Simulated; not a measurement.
Polarisabilities and homonuclear dispersion coefficients (atomic units). Calculated with a radial shooting solver on a logarithmic mesh with Libxc functionals: scalar-relativistic Kohn-Sham, LDA (Slater exchange, Perdew-Wang correlation), spin-polarised, spherical densities, finite nucleus; open shells are filled with parallel spins first (spin-orbit coupling, left out, can overturn this in heavy ions); Fermi nuclear charge, rms radius of each element as measured or else 0.836 A^(1/3) + 0.57 fm. Response by self-consistent Sternheimer equations with the Hartree and adiabatic LDA kernel, the relativistic mass of each level held fixed and spin-orbit coupling left out. For heavy and open-shell atoms this level of theory can miss by tens of per cent. "Uncoupled" leaves out the induced potential. Quadrupole and octupole values are given only where no p, d or f shell is open.

| species | configuration | alpha1 (bohr^3) | alpha1, uncoupled | alpha2 (bohr^5) | alpha3 (bohr^7) | C6 | C8 | recommended alpha1 |
|---|---|---|---|---|---|---|---|---|
| Pb+ | [Hg] 6p1 | 26.51 | 43.25 | - | - | 226.0 | - | - |
| Fm | [Rn] 5f12 7s2 | 109.3 | 194.2 | - | - | 1503 | - | 113 +/- 20 |
| Nd | [Xe] 4f4 6s2 | 188.8 | 417.5 | - | - | 3125 | - | 208 +/- 20 |
| Mn | [Ar] 3d5 4s2 | 65.72 | 119.0 | - | - | 606.4 | - | 68 +/- 9 |
| Li | [He] 2s1 | 143.6 | 165.5 | 1715 | 46490 | 1142 | 89170 | 164.113 +/- 0.0005 |
| Xe | [Xe] | 28.73 | 47.46 | 228.8 | 3847 | 306.5 | 12740 | 27.32 +/- 0.2 |
| Rn3+ | [Hg] 6p3 | 11.02 | 18.04 | - | - | 80.19 | - | - |
| He | [He] | 1.658 | 1.808 | 3.580 | 18.64 | 1.865 | 21.46 | 1.38375 +/- 2e-05 |
| Ge+ | [Ar] 3d10 4s2 4p1 | 18.19 | 28.68 | - | - | 103.8 | - | - |
| Be2+ | [He] | 0.05664 | 0.05967 | 0.01804 | 0.01434 | 0.01253 | 0.02219 | - |

Recommended values: Schwerdtfeger and Nagle, table of static dipole polarisabilities (2023 update), measured or computed.

Run times: 10 timed runs behind this took 0.07 to 2.6 s of wall time each (median 0.92 s), on one thread (processor not recorded).
